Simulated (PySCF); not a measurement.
A PySCF script (with the pyscf-properties extension) for the NMR shieldings of `InChI=1S/C4H14B2N2Si/c1-4(2)6-7-3-9-8(6)5/h4,7H,3,5,9H2,1-2H3`, on a GFN2-xTB geometry:

```python
import basis_set_exchange as bse
import numpy as np
from pyscf import gto, dft
from pyscf.prop import nmr

atoms = """
B     1.461781   -0.866056   -1.860897
N     1.335957   -0.204993   -0.628224
Si    2.713166    0.246951    0.357924
C     1.636057    1.100231    1.686910
N     0.283207    0.893420    1.203631
B     0.080199    0.219172    0.009643
C    -1.377022   -0.096246   -0.569838
C    -2.472970    0.816456   -0.009041
C    -1.750464   -1.559976   -0.294214
H     2.536537   -1.162851   -2.231346
H     0.523561   -1.114532   -2.515538
H     3.601453    1.186194   -0.333827
H     3.427638   -0.926446    0.872136
H     1.753405    0.661156    2.682579
H     1.845586    2.170229    1.787678
H    -0.447972    1.269330    1.785832
H    -1.370390    0.035357   -1.656513
H    -2.587463    0.669349    1.063675
H    -3.430760    0.596609   -0.479285
H    -2.236447    1.862735   -0.190487
H    -1.787291   -1.746988    0.777558
H    -2.727918   -1.793386   -0.715114
H    -1.014602   -2.228729   -0.733165
"""
names = dict.fromkeys(["B", "N", "Si", "C", "H"], "pcSseg-1")
basis = {el: gto.basis.parse(bse.get_basis(n, elements=[el], fmt="nwchem")) for el, n in names.items()}
mol = gto.M(atom=atoms, basis=basis, charge=0, verbose=0)
mf = dft.RKS(mol, xc="PBE0")
mf.grids.level = 2
mf.grids.alignment = dft.numint.BLKSIZE   # the property module wants whole blocks of grid points
mf.conv_tol = 1e-9
mf.kernel()

calc = nmr.RKS(mf)   # GIAO
C = mf.mo_coeff
Co = C[:, mf.mo_occ > 0]
resp = mf.gen_response(singlet=True, hermi=2)
def vind(x):   # induced exchange potential for any number of trial vectors
    d = np.einsum("pi,xij,qj->xpq", C, 2 * x.reshape(-1, C.shape[1], Co.shape[1]), Co, optimize=True)
    return np.einsum("xpq,pi,qj->xij", resp(d - d.transpose(0, 2, 1)), C, Co, optimize=True).ravel()
mo1, _ = nmr.rhf.solve_mo1(calc, with_cphf=vind)
sigma = calc.kernel(mo1)
for i, s in enumerate(sigma):   # ppm
    print("%2d %-2s %9.2f" % (i, mol.atom_pure_symbol(i), np.trace(s) / 3))
```

Q: What does it print?

A: 
```
 0 B      52.67
 1 N     113.37
 2 Si    364.96
 3 C     156.44
 4 N     167.58
 5 B      64.08
 6 C     170.50
 7 C     165.92
 8 C     164.33
 9 H      26.09
10 H      25.90
11 H      26.51
12 H      26.50
13 H      28.82
14 H      28.78
15 H      28.02
16 H      30.19
17 H      31.00
18 H      30.57
19 H      30.56
20 H      31.10
21 H      30.63
22 H      30.41
```

These numbers come from an equivalent density-fitted implementation of the same equations, which agrees with the script to about 0.01 ppm for H and up to a few tenths of a ppm for heavy atoms, so last digits may differ.

Size and cost of the density-fitted run: 230 basis functions, 83 s wall time on 1 thread of an Arm Neoverse N1, shared host; peak memory 1.1 GiB.
